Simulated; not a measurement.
Results of a calculation; reference values are marked as such.
The caesium ion Cs4+, 51 electrons, occupied as [Kr] 4d10 5s2 5p3. Level of theory: non-relativistic Kohn-Sham, PBE, spin-polarised, spherical densities, point nucleus; open shells are filled with parallel spins first (spin-orbit coupling, left out, can overturn this in heavy ions); relativity is left out, which matters for an element this heavy (a radial shooting solver on a logarithmic mesh with Libxc functionals).

Local quantities along the radius. ELF = 1/(1 + alpha^2) is the electron localisation function; alpha = (tau - tau_W)/tau_unif compares the Pauli kinetic energy density with that of the uniform gas (summed over spins).

```
   r/bohr * ELF (the largest magnitude, 0.999, reaches the edge; | marks zero)
 0.002422 |                                                      *
 0.003205 |                                                      *
  0.00424 |                                                      *
  0.00561 |                                                      *
 0.007364 |                                                      *
 0.009744 |                                                      *
  0.01289 |                                                     *
  0.01706 |                                                    *
  0.02257 |                                             *
  0.02986 |                            *
  0.03951 |                 *
  0.05186 |                      *
  0.06862 |                                    *
   0.0908 |                                       *
   0.1201 |                           *
    0.159 |                  *
   0.2103 |                                *
   0.2783 |                                         *
   0.3653 |                         *
   0.4833 |           *
   0.6395 |                                      *
   0.8461 |                                       *
    1.119 |                   *
    1.481 |                    *
     1.96 |                                           *
    2.572 |                                         *
    3.404 |             *
    4.504 *
```

On this mesh the ELF has minima near r = 0.040, 0.16, 0.48, 1.3 bohr, which separate the shells, and maxima near 0.079 (0.73), 0.28 (0.76), 0.74 (0.78), 2.2 (0.82).

Timing: the calculation behind this needed 0.27 s on one thread (processor not recorded).
